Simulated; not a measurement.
Trial structure: CH6F2Si2 (intended: SMILES FC[Si@H](F)[SiH3]), bond Si5-H11 stretched by 0.9 A.

```xyz
11

F     -1.6269     0.5571     1.3595
C     -1.5160     0.7063    -0.0096
Si    -0.2883    -0.5324    -0.6757
F     -0.8039    -2.0939    -0.3028
Si     1.7126    -0.1683     0.2470
H     -1.1678     1.7334    -0.2429
H     -2.5053     0.5352    -0.4812
H     -0.1870    -0.3839    -2.1349
H      2.6793    -1.1429    -0.2799
H      2.1577     1.1946    -0.0789
H      1.5456    -0.4052     2.5995
```
Charge 0, spin multiplicity 1.

**Question.** Describe the outcome of relaxing it with PBE0/def2-TZVP, restricted as run.

**Answer.** After 17 energy evaluations the energy has fallen by 61.4 kcal/mol and the intended bonds are there. Against the start: Newly counted as bonds: Si5–H11 (2.37 → 1.48 Å). The end point (C1): minimum.

Final geometry:
Bond lengths (Å): F1–C2 1.390, C2–Si3 1.889, C2–H6 1.097, C2–H7 1.096, Si3–F4 1.607, Si3–Si5 2.345, Si3–H8 1.489, Si5–H9 1.487, Si5–H10 1.488, Si5–H11 1.485; angles (°): F1–C2–Si3 111.6, F1–C2–H6 108.3, F1–C2–H7 108.2, Si3–C2–H6 109.9, Si3–C2–H7 111.0, H6–C2–H7 107.7, C2–Si3–F4 109.1, C2–Si3–Si5 111.8, C2–Si3–H8 106.5, F4–Si3–Si5 109.4, F4–Si3–H8 107.3, Si5–Si3–H8 112.5, Si3–Si5–H9 109.9, Si3–Si5–H10 108.4, Si3–Si5–H11 110.8, H9–Si5–H10 108.9, H9–Si5–H11 109.4, H10–Si5–H11 109.5.

Bonds are judged by distance (1.2 times the sum of covalent radii, 1.32 for bridging hydrogen, 1.5 where pieces are held stiffly; atoms across a flat four-ring of two O, N, S or halogen bridges, and doubly bridged s-block atoms, are not joined).
